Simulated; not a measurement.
Reaction (substitution at a C–Ge bond): `C[CH](C)[Ge][F]` + `[OH][Ti]([OH])([OH])[OH]` → `CC(C)[O][Ti]([OH])([OH])[OH]` + `[F][GeH]`

Calculated with an electronic-structure code (gas phase, PBE0-D4/def2-TZVP geometries, no zero-point term in ΔE). CCSD(T)/CBS adds triple-zeta CCSD(T) − MP2 to the extrapolated MP2 energy (def2 sets, frozen cores). DFT in def2-TZVPP. B3LYP here is the variant with VWN-RPA as its local correlation; programs differ in this. For Ge, Ti outer-core shells are correlated without core-valence functions, which leaves a few kJ/mol of doubt a bond. Scalar relativity is left out up to krypton. One conformer a species, not always the lowest.

CCSD(T)/CBS gives +51.2 kJ/mol.

Another level gave +49.8 kJ/mol. Which?
A. B3LYP-D4/def2-TZVPP
B. r2SCANh/def2-TZVPP
C. B97M-V/def2-TZVPP
D. MP2/def2-TZVPP

B. r2SCANh 49.8, MP2/def2-TZVPP 55.5, B3LYP-D4 42.5, B97M-V 35.3 kJ/mol.

Largest T1 diagnostic among the species: 0.024, so the coupled-cluster value is less sure than usual.

At CCSD(T), def2-SVP lies −35.4 kJ/mol from the extrapolated value and def2-TZVPP −5.4 kJ/mol. Leaving LDA and LC-ωPBE aside and taking each functional with its dispersion term where it has one, the values, not all of them listed here, spread over 16.1 kJ/mol, from B97M-V to PBE-QIDH. LDA lies −4.1 kJ/mol from PBE without D4. In def2-TZVPP, CCSD(T) changes the Hartree–Fock value by +12.2 kJ/mol (the triples alone add −1.0 kJ/mol) and MP2 changes it by +21.9 kJ/mol.

CCSD(T)/CBS has its own doubt, a few kJ/mol and more with outer-core shells, so smaller differences from it don't rank the levels.

Wall-clock times of runs on species here (3 to 18 atoms): PBE0-D4/def2-TZVPP single point (4 runs), 1.1 to 6.5 s each on 2 to 4 threads, plus one NVIDIA H100 GPU for one of the runs; CCSD(T)/def2-TZVPP single point (4 runs), 3.3 s to 4.4 min each on 2 to 4 threads, plus one NVIDIA H100 GPU for one of the runs. They ran on various AMD EPYC, Arm Neoverse and Intel Xeon processors (where recorded). Some hosts and some GPUs were shared with other jobs. The program was a development build.
